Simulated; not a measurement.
**Nudged elastic band run: C₂H₈GeO**

input.yaml

```yaml
crystal:
  periodic: [false, false, false]
  atoms:
    - { symbol: Ge, position_ang: [0.021769, -0.052931, 0.186137] }
    - { symbol: H, position_ang: [-0.022113, -0.167665, 1.745998] }
    - { symbol: O, position_ang: [1.743515, 0.137293, -0.350609] }
    - { symbol: H, position_ang: [2.2926, -0.595491, -0.017778] }
    - { symbol: C, position_ang: [-0.839197, 1.586627, -0.440534] }
    - { symbol: H, position_ang: [-1.918067, 1.583732, -0.187259] }
    - { symbol: H, position_ang: [-0.366359, 2.471899, 0.027457] }
    - { symbol: H, position_ang: [-0.731602, 1.668771, -1.540146] }
    - { symbol: C, position_ang: [-0.772232, -1.659921, -0.627276] }
    - { symbol: H, position_ang: [-1.82899, -1.767033, -0.307329] }
    - { symbol: H, position_ang: [-0.742507, -1.58191, -1.73252] }
    - { symbol: H, position_ang: [-0.225519, -2.575373, -0.32364] }
basis:
  gaussian: { orbitals: def2-SVP }
hamiltonian:
  xc: pbe
neb:
  order_check: false
  images: 3
  f_tol: 0.05
  max_iterations: 60
  climbing: true
  final_atoms:
    - { symbol: Ge, position_ang: [-0.90692276, 0.06475678, 0.72926623] }
    - { symbol: H, position_ang: [1.57184905, -0.55380177, 1.57700383] }
    - { symbol: O, position_ang: [1.3817531, -0.0525641, 0.75873341] }
    - { symbol: H, position_ang: [1.57611757, -0.68307412, 0.03408014] }
    - { symbol: C, position_ang: [-0.84191541, 1.55077848, -0.64364743] }
    - { symbol: H, position_ang: [-1.851386, 1.62503273, -1.10586525] }
    - { symbol: H, position_ang: [-0.61895447, 2.5307254, -0.1755675] }
    - { symbol: H, position_ang: [-0.113894, 1.36541518, -1.46148195] }
    - { symbol: C, position_ang: [-0.86980148, -1.47321892, -0.61576796] }
    - { symbol: H, position_ang: [-0.63860194, -2.45033086, -0.14152847] }
    - { symbol: H, position_ang: [-1.89278311, -1.56478793, -1.04413738] }
    - { symbol: H, position_ang: [-0.18416255, -1.31093288, -1.47858667] }
  initial_path:
    images:
      - { positions_ang: [[0.021769, -0.052931, 0.186137], [-0.022113, -0.167665, 1.745998], [1.743515, 0.137293, -0.350609], [2.2926, -0.595491, -0.017778], [-0.839197, 1.586627, -0.440534], [-1.918067, 1.583732, -0.187259], [-0.366359, 2.471899, 0.027457], [-0.731602, 1.668771, -1.540146], [-0.772232, -1.659921, -0.627276], [-1.82899, -1.767033, -0.307329], [-0.742507, -1.58191, -1.73252], [-0.225519, -2.575373, -0.32364]] }
      - { positions_ang: [[0.01233069, -0.02576026, 0.09148944], [0.4608521, -0.08127433, 1.60914552], [1.82720166, 0.07543596, 0.06833421], [2.2625138, -0.76580223, 0.17367774], [-0.88899322, 1.59110527, -0.54131574], [-1.95523399, 1.45945927, -0.53098304], [-0.64149412, 2.42539591, 0.08572531], [-0.58661403, 1.82303838, -1.54915865], [-0.84454583, -1.63152838, -0.6376622], [-1.61600494, -1.94340146, -0.05083812], [-1.21509334, -1.44806879, -1.56261443], [-0.20362077, -2.43060133, -0.72329906]] }
      - { positions_ang: [[0.00289237, 0.00141048, -0.00315811], [0.9438172, 0.00511634, 1.47229304], [1.91088831, 0.01357892, 0.48727742], [2.2324276, -0.93611346, 0.36513349], [-0.93878944, 1.59558354, -0.64209748], [-1.99240097, 1.33518653, -0.87470708], [-0.91662925, 2.37889281, 0.14399363], [-0.44162606, 1.97730576, -1.5581713], [-0.91685966, -1.60313576, -0.64804839], [-1.40301988, -2.11976991, 0.20565276], [-1.68767969, -1.31422759, -1.39270886], [-0.18172254, -2.28582965, -1.12295811]] }
      - { positions_ang: [[-0.4520152, 0.03308363, 0.36305406], [1.25783313, -0.27434271, 1.52464844], [1.64632071, -0.01949259, 0.62300542], [1.90427258, -0.80959379, 0.19960681], [-0.89035243, 1.57318101, -0.64287245], [-1.92189348, 1.48010963, -0.99028616], [-0.76779186, 2.45480911, -0.01578694], [-0.27776003, 1.67136047, -1.50982663], [-0.89333057, -1.53817734, -0.63190817], [-1.02081091, -2.28505039, 0.03206214], [-1.7902314, -1.43950776, -1.21842312], [-0.18294254, -1.79838127, -1.30077239]] }
      - { positions_ang: [[-0.90692276, 0.06475678, 0.72926623], [1.57184905, -0.55380177, 1.57700383], [1.3817531, -0.0525641, 0.75873341], [1.57611757, -0.68307412, 0.03408014], [-0.84191541, 1.55077848, -0.64364743], [-1.851386, 1.62503273, -1.10586525], [-0.61895447, 2.5307254, -0.1755675], [-0.113894, 1.36541518, -1.46148195], [-0.86980148, -1.47321892, -0.61576796], [-0.63860194, -2.45033086, -0.14152847], [-1.89278311, -1.56478793, -1.04413738], [-0.18416255, -1.31093288, -1.47858667]] }
```

Run as:

```bash
$ dft run input.yaml --threads 4 --pin off --max-ram 5120MiB --backend cpu --events-out ev --progress --plain --runs-dir out
```

Output, in part (warnings, iteration lines, the closing report on the highest movable image, with atoms numbered from 0):

```
NEB end point (image 0): max|allowed force component| = 1.700e-2 eV/Å (the criterion of neb.relax_end_points is 1.000e-2)
NEB end point (image 4): max|allowed force component| = 2.534e-2 eV/Å (the criterion of neb.relax_end_points is 1.000e-2)
NEB iter   1: max|band force component| = 4.039e0 eV/Å  barrier→ = 3.3371 eV  barrier← = 2.0341 eV  Δτ_max = 0.1956 Å  (139 SCF iters)
NEB iter   2: max|band force component| = 1.322e0 eV/Å  barrier→ = 2.4852 eV  barrier← = 1.1822 eV  Δτ_max = 0.1998 Å  (104 SCF iters)
NEB iter   3: max|band force component| = 1.494e0 eV/Å  barrier→ = 2.0121 eV  barrier← = 0.7091 eV  Δτ_max = 0.1002 Å  (92 SCF iters)
NEB iter   4: max|band force component| = 9.277e-1 eV/Å  barrier→ = 1.7787 eV  barrier← = 0.4757 eV  Δτ_max = 0.1993 Å  (85 SCF iters)
NEB iter   5: max|band force component| = 7.970e-1 eV/Å  barrier→ = 1.3913 eV  barrier← = 0.0883 eV  Δτ_max = 0.1993 Å  (93 SCF iters)
NEB iter   6: max|band force component| = 3.296e-1 eV/Å  barrier→ = 1.3610 eV  barrier← = 0.0580 eV  CI = image 3  Δτ_max = 0.1980 Å  (90 SCF iters)
NEB iter   7: max|band force component| = 4.640e-1 eV/Å  barrier→ = 1.4234 eV  barrier← = 0.1204 eV  CI = image 3  Δτ_max = 0.1984 Å  (88 SCF iters)
NEB iter   8: max|band force component| = 6.820e-1 eV/Å  barrier→ = 1.5633 eV  barrier← = 0.2603 eV  CI = image 3  Δτ_max = 0.1004 Å  (85 SCF iters)
NEB iter   9: max|band force component| = 6.635e-1 eV/Å  barrier→ = 1.6226 eV  barrier← = 0.3196 eV  CI = image 3  Δτ_max = 0.1979 Å  (85 SCF iters)
NEB iter  10: max|band force component| = 1.550e0 eV/Å  barrier→ = 1.6812 eV  barrier← = 0.3782 eV  CI = image 3  Δτ_max = 0.0998 Å  (84 SCF iters)
NEB iter  11: max|band force component| = 1.516e0 eV/Å  barrier→ = 1.7069 eV  barrier← = 0.4039 eV  CI = image 3  Δτ_max = 0.1982 Å  (87 SCF iters)
NEB iter  12: max|band force component| = 1.495e0 eV/Å  barrier→ = 1.7356 eV  barrier← = 0.4326 eV  CI = image 3  Δτ_max = 0.1984 Å  (84 SCF iters)
NEB iter  13: max|band force component| = 1.397e0 eV/Å  barrier→ = 1.7454 eV  barrier← = 0.4424 eV  CI = image 3  Δτ_max = 0.1967 Å  (86 SCF iters)
NEB iter  14: max|band force component| = 1.413e0 eV/Å  barrier→ = 1.7629 eV  barrier← = 0.4599 eV  CI = image 3  Δτ_max = 0.2000 Å  (86 SCF iters)
NEB iter  15: max|band force component| = 1.358e0 eV/Å  barrier→ = 2.0276 eV  barrier← = 0.7246 eV  CI = image 3  Δτ_max = 0.1978 Å  (86 SCF iters)
NEB iter  16: max|band force component| = 1.283e0 eV/Å  barrier→ = 2.0038 eV  barrier← = 0.7008 eV  CI = image 3  Δτ_max = 0.1986 Å  (83 SCF iters)
NEB iter  17: max|band force component| = 1.240e0 eV/Å  barrier→ = 1.9805 eV  barrier← = 0.6775 eV  CI = image 3  Δτ_max = 0.1975 Å  (85 SCF iters)
NEB iter  18: max|band force component| = 1.325e0 eV/Å  barrier→ = 1.8702 eV  barrier← = 0.5672 eV  CI = image 3  Δτ_max = 0.1975 Å  (85 SCF iters)
NEB iter  19: max|band force component| = 1.132e0 eV/Å  barrier→ = 1.7151 eV  barrier← = 0.4121 eV  CI = image 3  Δτ_max = 0.1992 Å  (84 SCF iters)
NEB iter  20: max|band force component| = 1.134e0 eV/Å  barrier→ = 1.7195 eV  barrier← = 0.4165 eV  CI = image 3  Δτ_max = 0.1952 Å  (86 SCF iters)
NEB iter  21: max|band force component| = 1.247e0 eV/Å  barrier→ = 1.6420 eV  barrier← = 0.3389 eV  CI = image 3  Δτ_max = 0.1978 Å  (87 SCF iters)
NEB iter  22: max|band force component| = 7.615e0 eV/Å  barrier→ = 1.6293 eV  barrier← = 0.3263 eV  CI = image 2  Δτ_max = 0.1977 Å  (88 SCF iters)
NEB iter  23: max|band force component| = 8.850e0 eV/Å  barrier→ = 1.9936 eV  barrier← = 0.6906 eV  CI = image 2  Δτ_max = 0.1983 Å  (92 SCF iters)
NEB iter  24: max|band force component| = 7.137e0 eV/Å  barrier→ = 2.3621 eV  barrier← = 1.0591 eV  CI = image 2  Δτ_max = 0.1972 Å  (98 SCF iters)
NEB iter  25: max|band force component| = 3.599e0 eV/Å  barrier→ = 2.3956 eV  barrier← = 1.0925 eV  CI = image 3  Δτ_max = 0.1972 Å  (86 SCF iters)
NEB iter  26: max|band force component| = 5.802e0 eV/Å  barrier→ = 1.9403 eV  barrier← = 0.6373 eV  CI = image 2  Δτ_max = 0.1957 Å  (93 SCF iters)
NEB iter  27: max|band force component| = 4.374e0 eV/Å  barrier→ = 2.2247 eV  barrier← = 0.9216 eV  CI = image 2  Δτ_max = 0.1958 Å  (101 SCF iters)
NEB iter  28: max|band force component| = 2.329e0 eV/Å  barrier→ = 2.2194 eV  barrier← = 0.9164 eV  CI = image 2  Δτ_max = 0.1877 Å  (93 SCF iters)
NEB iter  29: max|band force component| = 1.709e0 eV/Å  barrier→ = 2.2175 eV  barrier← = 0.9144 eV  CI = image 2  Δτ_max = 0.1947 Å  (91 SCF iters)
NEB iter  30: max|band force component| = 9.174e-1 eV/Å  barrier→ = 2.2162 eV  barrier← = 0.9131 eV  CI = image 2  Δτ_max = 0.1988 Å  (90 SCF iters)
NEB iter  31: max|band force component| = 3.983e-1 eV/Å  barrier→ = 2.2160 eV  barrier← = 0.9130 eV  CI = image 2  Δτ_max = 0.1942 Å  (95 SCF iters)
NEB iter  32: max|band force component| = 2.950e-1 eV/Å  barrier→ = 2.2159 eV  barrier← = 0.9129 eV  CI = image 2  Δτ_max = 0.1996 Å  (88 SCF iters)
NEB iter  33: max|band force component| = 3.060e-1 eV/Å  barrier→ = 2.2159 eV  barrier← = 0.9128 eV  CI = image 2  Δτ_max = 0.0995 Å  (90 SCF iters)
NEB iter  34: max|band force component| = 2.467e-1 eV/Å  barrier→ = 2.2158 eV  barrier← = 0.9128 eV  CI = image 2  Δτ_max = 0.1002 Å  (90 SCF iters)
NEB iter  35: max|band force component| = 2.274e-1 eV/Å  barrier→ = 2.2158 eV  barrier← = 0.9128 eV  CI = image 2  Δτ_max = 0.0996 Å  (75 SCF iters)
NEB iter  36: max|band force component| = 7.070e-1 eV/Å  barrier→ = 2.2158 eV  barrier← = 0.9128 eV  CI = image 2  Δτ_max = 0.0500 Å  (76 SCF iters)
NEB iter  37: max|band force component| = 8.003e-2 eV/Å  barrier→ = 2.2158 eV  barrier← = 0.9128 eV  CI = image 2  Δτ_max = 0.0993 Å  (75 SCF iters)
NEB iter  38: max|band force component| = 5.861e-2 eV/Å  barrier→ = 2.2158 eV  barrier← = 0.9128 eV  CI = image 2  Δτ_max = 0.0979 Å  (91 SCF iters)
NEB iter  39: max|band force component| = 5.947e-2 eV/Å  barrier→ = 2.2158 eV  barrier← = 0.9128 eV  CI = image 2  Δτ_max = 0.0491 Å  (73 SCF iters)
NEB iter  40: max|band force component| = 3.924e-2 eV/Å  barrier→ = 2.2158 eV  barrier← = 0.9128 eV  CI = image 2  Δτ_max = 0.0000 Å  (167 SCF iters)
Total energy: -60744.09830222 eV, -2232.3044387779 hartree
Atom 0 at    -0.301987    -0.058168     0.489796 Å, force    -0.000669    -0.000511    -0.000018 eV/Å
Atom 1 at     1.094574     0.030552     1.345412 Å, force     0.001283     0.000073    -0.002085 eV/Å
Atom 2 at     1.725829     0.201368     0.091376 Å, force    -0.000387     0.000351     0.002027 eV/Å
Atom 3 at     2.089604    -0.701462    -0.032259 Å, force     0.000131    -0.000296     0.000147 eV/Å
Atom 4 at    -1.041424     1.525290    -0.436363 Å, force    -0.000570     0.000134     0.000485 eV/Å
Atom 5 at    -2.149922     1.504075    -0.412554 Å, force     0.000144    -0.000027    -0.000194 eV/Å
Atom 6 at    -0.693193     2.457555     0.047369 Å, force    -0.000096     0.000178    -0.000282 eV/Å
Atom 7 at    -0.705423     1.515889    -1.493754 Å, force     0.000342    -0.000101     0.000043 eV/Å
Atom 8 at    -0.776288    -1.632806    -0.625065 Å, force     0.000918     0.000176    -0.000628 eV/Å
Atom 9 at    -1.876315    -1.776542    -0.628074 Å, force    -0.000593     0.000031     0.000232 eV/Å
Atom 10 at    -0.446231    -1.457100    -1.670495 Å, force    -0.000424    -0.000142     0.000093 eV/Å
Atom 11 at    -0.307925    -2.560654    -0.242888 Å, force    -0.000078     0.000133     0.000181 eV/Å
Dipole moment:    -0.131330    -0.269836    -0.114781 e Å
```

The forces met the threshold. Neighbouring images differ by up to 1.8 eV, so the band resolves the path poorly. Another band between the same ends (5 images) ends at a top of the same energy, where a vibrational analysis finds 1 clearly imaginary mode. So few images can step over the top or miss a turn of the path. The orbitals stay closed-shell, which can raise the energy where a bond breaks towards radicals; this wasn't checked here.

Final band (atoms are numbered from 1 in the order of the input):

| image | path coordinate (Å) | energy (eV) | Ge1–H2 (Å) | H2–O3 (Å) |
| --- | --- | --- | --- | --- |
| 0 | 0.00 | 0.00 | 1.56 | 2.76 |
| 1 | 0.86 | 0.43 | 1.54 | 2.34 |
| 2 | 1.73 | 2.22 | 1.64 | 1.41 |
| 3 | 4.40 | 1.37 | 2.73 | 0.98 |
| 4 | 7.08 | 1.30 | 2.69 | 0.98 |

Time of the run: 91 s on 4 threads of Intel(R) Xeon(R) Platinum 8488C (Sapphire Rapids), with other jobs on the host, peak memory 0.19 GiB.
